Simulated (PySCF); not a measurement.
# Input and output

At(CH3)2(OH) (singlet). PySCF 2.14.0, RKS B3LYP, At def2-SVP with ECP60, C def2-SVP, H def2-SVP, O def2-SVP; non-relativistic Hamiltonian with scalar-relativistic core potentials where named; density fitting; no spin-orbit coupling. Purpose: singlet excitations, Tamm-Dancoff B3LYP.

```python
mol = gto.M(atom='''
At    -0.27117    -0.46975    -0.59456
C      1.99674     0.25882    -0.72247
H      2.09249     0.87759    -1.62332
H      2.22002     0.81128     0.19750
H      2.59136    -0.66030    -0.79920
C     -0.77446     1.85855    -0.72246
H     -0.28651     2.25092    -1.62331
H     -1.86776     1.91381    -0.79918
H     -0.40771     2.32819     0.19751
O     -1.41379    -2.44909    -0.49448
H     -1.55198    -2.68849     0.43576''',
    basis={'At': 'def2-SVP', 'C': 'def2-SVP', 'H': 'def2-SVP', 'O': 'def2-SVP'},
    ecp={'At': 'def2-SVP'},
    charge=0, spin=0)
mf = dft.RKS(mol, xc='B3LYP')
mf.grids.atom_grid = (50, 194)
mf = mf.density_fit()  # fitting sets: At def2-universal-JKFIT, C def2-universal-JKFIT, H def2-universal-JKFIT, O def2-universal-JKFIT
mf.conv_tol = 1e-08; mf.max_cycle = 55
mf.kernel(dm0)  # dm0: converged density of the relaxed state
td = mf.TDA(); td.nstates = 8; td.kernel()
```

Run from Python with OMP_NUM_THREADS=2; the lines above give its settings. Where DIIS fails, smearing, a level shift and second-order steps follow.
It took 42 s on 2 threads of Arm Neoverse V2, with other jobs on the host, from an already converged density.

**Question.** Where do the frontier levels lie, over both spins?

**Answer.** HOMO -5.66 eV, LUMO -2.14 eV. 

**Question.** What are the Mulliken charges and spins?

**Answer.** 
```
atom  charge (e)  spin (e)
 At1       0.590     0.000
  C2      -0.292     0.000
  H3       0.071     0.000
  H4       0.071     0.000
  H5       0.069     0.000
  C6      -0.292     0.000
  H7       0.071     0.000
  H8       0.069     0.000
  H9       0.071     0.000
 O10      -0.566     0.000
 H11       0.139     0.000
```

**Question.** Which singlet excitations follow (Tamm-Dancoff, 8 states)?

**Answer.** 
```csv
state,eV,oscillator strength
1,2.98,0.0501
2,3.64,0.0179
3,4.05,0.0159
4,5.12,0.0043
5,6.08,0.0348
6,6.12,0.0104
7,6.19,0.1304
8,6.58,0.2731
```
Functionals without range separation put charge-transfer states too low; the basis has no diffuse functions.

The geometry was relaxed with r2SCAN (At def2-SVP with ECP60, C def2-SVP, H def2-SVP, O def2-SVP).
